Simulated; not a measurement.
Species: Hs4+. Configuration: [Rn] 5f14 6d4. All-electron calculation, Dirac Kohn-Sham, AM05, spin-unpolarised, spherical densities, point nucleus; open shells are shared between the two j in proportion to 2j + 1. Program: a radial shooting solver on a logarithmic mesh with Libxc functionals.

Unscreened Slater integrals over Kohn-Sham orbitals (cm^-1). Large and small components are both included. Empty in this configuration: 7s1/2.

\begin{tabular}{lr}
integral & value \\ \hline
F0(6d5/2,6d5/2) & 110230 \\
F2(6d5/2,6d5/2) & 59848 \\
F4(6d5/2,6d5/2) & 40462 \\
F0(6d5/2,6d3/2) & 112880 \\
F2(6d5/2,6d3/2) & 61079 \\
G2(6d5/2,6d3/2) & 60822 \\
G4(6d5/2,6d3/2) & 41135 \\
F0(6d5/2,6p3/2) & 124050 \\
F2(6d5/2,6p3/2) & 62814 \\
G1(6d5/2,6p3/2) & 72513 \\
G3(6d5/2,6p3/2) & 45808 \\
F0(6d5/2,5f7/2) & 136120 \\
F2(6d5/2,5f7/2) & 41762 \\
F4(6d5/2,5f7/2) & 21094 \\
G1(6d5/2,5f7/2) & 15607 \\
G3(6d5/2,5f7/2) & 13683 \\
G5(6d5/2,5f7/2) & 10927 \\
F0(6d5/2,7s1/2) & 94736 \\
G2(6d5/2,7s1/2) & 35332 \\
F0(6d3/2,6d3/2) & 115800 \\
F2(6d3/2,6d3/2) & 62761 \\
F0(6d3/2,6p3/2) & 128300 \\
F2(6d3/2,6p3/2) & 66593 \\
G1(6d3/2,6p3/2) & 80165 \\
G3(6d3/2,6p3/2) & 50506 \\
F0(6d3/2,5f7/2) & 142170 \\
F2(6d3/2,5f7/2) & 46004 \\
G3(6d3/2,5f7/2) & 16201 \\
G5(6d3/2,5f7/2) & 12806 \\
F0(6d3/2,7s1/2) & 96116 \\
G2(6d3/2,7s1/2) & 32030 \\
F0(6p3/2,6p3/2) & 147640 \\
F2(6p3/2,6p3/2) & 81201 \\
F0(6p3/2,5f7/2) & 173230 \\
F2(6p3/2,5f7/2) & 69329 \\
G2(6p3/2,5f7/2) & 34180 \\
G4(6p3/2,5f7/2) & 27021 \\
F0(6p3/2,7s1/2) & 101650 \\
G1(6p3/2,7s1/2) & 16413 \\
F0(5f7/2,5f7/2) & 244550 \\
F2(5f7/2,5f7/2) & 123820 \\
F4(5f7/2,5f7/2) & 82106 \\
F6(5f7/2,5f7/2) & 60824 \\
F0(5f7/2,7s1/2) & 108500 \\
G3(5f7/2,7s1/2) & 6016.5 \\
F0(7s1/2,7s1/2) & 86146 \\
\end{tabular}

The run behind this took 0.21 s on one thread (processor not recorded).
